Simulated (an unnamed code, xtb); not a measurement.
PBE against PBE0 for Si(Me)3(NMe2), multiplicity 1. Each level is taken at its own relaxed geometries (xtb for GFN2-xTB; the unnamed code for the rest; where no basis is named, def2-SVP; DFT functionals carry a dispersion term only where D3 is named).

The structure compared is the lowest at PBE0 among those that both levels reach and that pass the checks made (modes over 15 cm⁻¹, clear bonding, no singlet with degenerate open orbitals and, where defined, T1 under 0.022 for singlets or 0.03 for open shells and <S²> within 0.1 of the pure value). Its geometry at PBE0:

```xyz
22

C     -0.9908    -0.6684     1.8764
N      0.1234    -0.2113     1.0878
C      1.1118     0.4876     1.8668
Si    -0.0024    -0.0019    -0.6494
C      1.7332     0.0416    -1.3763
C     -0.9000     1.5898    -1.1288
C     -0.9467    -1.4649    -1.3644
H     -1.7019    -1.2422     1.2640
H     -0.6524    -1.3366     2.6923
H     -1.5566     0.1594     2.3556
H      1.4993    -0.1526     2.6832
H      1.9736     0.7770     1.2476
H      0.7198     1.4113     2.3443
H      2.3179    -0.8385    -1.0657
H      1.6730     0.0374    -2.4767
H      2.2927     0.9447    -1.0866
H     -0.3756     2.4757    -0.7355
H     -1.9258     1.6043    -0.7261
H     -0.9692     1.7008    -2.2235
H     -0.4957    -2.4203    -1.0533
H     -0.9206    -1.4199    -2.4652
H     -2.0068    -1.4732    -1.0663
```
Charge 0, spin multiplicity 1.

```
quantity                               GFN2-xTB     PBE    PBE0  PBE − PBE0
-------------------------------------  --------  ------  ------  ----------
mean C–H bond (Å)                         1.088   1.112   1.104      +0.008
mean C–Si bond (Å)                        1.909   1.897   1.885      +0.012
mean N–C bond (Å)                         1.443   1.449   1.440      +0.010
mean N–Si bond (Å)                        1.734   1.770   1.754      +0.016
highest mode (cm⁻¹)                        3057    3076    3162         -87
harmonic zero-point energy (kcal/mol)    120.38  117.36  121.20       -3.83
```

The ab initio and DFT runs are restricted. Only some starts were tried; other isomers or loose complexes may lie lower. Modes are matched by rank, not by symmetry. 

PBE0 is itself an approximate functional, so these are differences between two approximations. Differences are taken before rounding.
Bonds are judged by distance (1.2 times the sum of covalent radii, 1.32 for bridging hydrogen, 1.5 where pieces are held stiffly; atoms across a flat four-ring of two O, N, S or halogen bridges, and doubly bridged s-block atoms, are not joined).
